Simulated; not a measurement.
The numbers below are computed, except where a source is named.
Problem. Mean orbital radii <r> (bohr) of the seaborgium ion Sg13+, [Rn] 5f7, of relativity; Dirac values are averaged over j with weights 2j + 1. Spin-unpolarised spherical Kohn-Sham, LDA (Slater exchange, Perdew-Wang correlation), point nucleus unless stated (finite: rms radius 5.9666 fm), a radial shooting solver on a logarithmic mesh with Libxc functionals. A level marked "c x" has the speed of light scaled by that factor and shares open shells by 2j + 1; other Dirac levels either fill j = l - 1/2 first or share by 2j + 1.

| shell | non-rel. |
|---|---|
| 3p | 0.1381 |
| 3d | 0.1190 |
| 4s | 0.3041 |
| 4p | 0.3014 |
| 4d | 0.2930 |
| 4f | 0.2720 |
| 5s | 0.5947 |
| 5p | 0.6092 |
| 5d | 0.6434 |
| 5f | 0.7241 |
| 6s | 1.141 |
| 6p | 1.199 |

Give the values at the level "Dirac, low j first".

Solution. 
shell  Dirac, low j first  change of magnitude (%)
3p                 0.1239                   -10.25
3d                 0.1159                    -2.54
4s                 0.2521                   -17.10
4p                 0.2760                    -8.40
4d                 0.2886                    -1.51
4f                 0.2762                    +1.55
5s                 0.5018                   -15.61
5p                 0.5660                    -7.09
5d                 0.6429                    -0.08
5f                 0.7546                    +4.21
6s                 0.9826                   -13.91
6p                  1.132                    -5.54

Cost: of two timed runs behind this, the shorter took 0.13 s of wall time and the longer 0.19 s, on one thread (processor not recorded).
